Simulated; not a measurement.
Reaction (hydrogenolysis of a C–O bond): `COC(F)C(F)F` + H₂ → `FCC(F)F` + CH₃OH

Calculated with an electronic-structure code (gas phase, PBE0-D4/def2-TZVP geometries, no zero-point term in ΔE). CCSD(T)/CBS adds triple-zeta CCSD(T) − MP2 to the extrapolated MP2 energy (def2 sets, frozen cores). This one scheme is used for every species. Functionals use def2-TZVPP. B3LYP here is the variant with VWN-RPA as its local correlation; programs differ in this. HSE06 is defined as in plane-wave codes. Each species was taken in one conformer, which may not be the lowest.

```
             level  ΔE (kcal/mol)  difference from CCSD(T)/CBS
       LDA (SPW92)           -8.8                          4.4
            PBE-D4          -11.7                          1.5
         revPBE-D4          -10.9                          2.3
           BLYP-D4          -11.6                          1.6
         r2SCAN-D4          -10.8                          2.4
            B97M-V          -12.2                          1.0
           PBE0-D4          -12.9                          0.3
          B3LYP-D4          -12.6                          0.6
        r2SCANh-D4          -11.4                          1.8
        r2SCAN0-D4          -12.1                          1.1
          BHLYP-D4          -13.5                         -0.3
      CAM-B3LYP-D4          -12.3                          0.9
           ωB97X-V          -11.6                          1.6
            B2PLYP          -13.8                         -0.6
          PBE-QIDH          -13.4                         -0.2
               PBE          -13.2                          0.0
              BLYP          -14.5                         -1.3
            r2SCAN          -11.3                          1.9
              PBE0          -14.1                         -0.9
             B3LYP          -14.8                         -1.6
           r2SCANh          -11.8                          1.4
           r2SCAN0          -12.6                          0.6
             HSE06          -14.1                         -0.9
             BHLYP          -15.1                         -1.9
         CAM-B3LYP          -13.5                         -0.3
           LC-ωPBE          -14.0                         -0.8
RPA@PBE/def2-TZVPP          -12.0                          1.2
       HF/def2-SVP          -14.3                         -1.1
     CCSD/def2-SVP          -10.5                          2.7
  CCSD(T)/def2-SVP           -9.3                          3.9
     HF/def2-TZVPP          -16.5                         -3.3
    MP2/def2-TZVPP          -12.5                          0.7
SCS-MP2/def2-TZVPP          -13.3                         -0.1
   CCSD/def2-TZVPP          -13.7                         -0.5
     HF/def2-QZVPP          -16.6                         -3.4
    MP2/def2-QZVPP          -12.9                          0.3
SCS-MP2/def2-QZVPP          -13.8                         -0.6
      HF/CBS(def2)          -16.6                         -3.4
     MP2/CBS(def2)          -13.2                          0.0
    CCSD/CBS(def2)          -14.4                         -1.2
       CCSD(T)/CBS          -13.2                            0
```

Largest T1 diagnostic among the species: 0.012.

At CCSD(T), def2-SVP lies +3.9 kcal/mol from the extrapolated value and def2-TZVPP +0.7 kcal/mol. From PBE to PBE0 (25 % exact exchange), in def2-TZVPP and without D4, ΔE moves by −1.0 kcal/mol.

CCSD(T)/CBS has its own doubt, a few kJ/mol and more with outer-core shells, so smaller differences from it don't rank the levels.

Wall-clock times of runs on species here (2 to 12 atoms): BLYP-D4/def2-TZVPP single point (4 runs), 0.1 to 1.4 s each on 2 to 8 threads; PBE-D4/def2-TZVPP single point (4 runs), 0.1 to 1.7 s each on 2 to 8 threads; LC-wPBE/def2-TZVPP single point, 1.8 s on 8 threads; r2SCAN-D4/def2-TZVPP single point (4 runs), 0.2 to 3.5 s each on 2 to 8 threads; PBE0-D4/def2-TZVP relaxation (4 runs), 0.15 to 22 s each on 2 to 8 threads; PBE0-D4/def2-TZVP vibrational analysis (4 runs), 0.15 s to 2.2 min each on 2 to 8 threads. The processor was Arm Neoverse V2 (where recorded). Some hosts were shared, and the program was a development build.
